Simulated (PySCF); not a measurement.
## A series of derivatives of C=CCC[SiH2][SiH3]

Parent skeleton `[CH2:1]=[CH:2][CH2:3][CH2:4][SiH2:5][SiH3:6]`; one hydrogen on atom 6 is replaced by X. Hydrogens on one atom are averaged.

Relativity neglected, a single conformation, no solvent, rapidly exchanging positions averaged. Shielding tensors at PBE0/pcSseg-1 (GIAO); GFN2-xTB structure; PySCF.

Scale: TMS for $^{13}$C (σref 186.93), $^{29}$Si (σref 349.16), $^{1}$H (σref 31.72) (reference shieldings calculated alike).

Parent (X = H): C1 119.8, C2 150.8, C3 37.8, C4 13.9, Si5 -74.5, Si6 -121.5, H(C1) 5.27, H(C2) 6.17, H(C3) 2.05 ppm. Effects are Δδ = δ(X) − δ(H), positive for deshielding.

Question: Give Δδ (ppm) for X = PH2, Cl, F, CN, CF3.

Answer: 
```tsv
X	SMILES	C1	C2	C3	C4	Si5	Si6	H(C1)	H(C2)	H(C3)
PH2	C=CCC[SiH2][SiH2]P	+0.3	-0.2	-0.6	-0.7	+1.2	+26.5	+0.03	+0.04	-0.09
Cl	C=CCC[SiH2][SiH2]Cl	+0.7	-0.6	+0.3	-1.6	+6.4	+87.6	+0.03	+0.00	+0.06
F	C=CCC[SiH2][SiH2]F	+0.6	-0.5	+0.8	-3.1	+1.1	+131.0	+0.02	-0.02	+0.06
CN	C=CCC[SiH2][SiH2]C#N	+3.3	-1.5	-2.0	-3.1	-6.3	+16.0	+0.19	-0.12	+0.66
CF3	C=CCC[SiH2][SiH2]C(F)(F)F	+0.7	-0.9	+0.8	-0.4	+3.9	+49.3	+0.07	-0.05	+0.12
```

Question: Which position responds most, and to which substituents?

Answer: Si6: from +16.0 ppm with CN to +131.0 ppm with F.

Cost: 6 timed runs behind this (PBE0/pcSseg-1 NMR shielding; inputs of 18 to 21 atoms) took 30 to 98 s of wall time each (median 58 s), on one thread of various Arm Neoverse processors. The hosts were shared, so the times are rough.
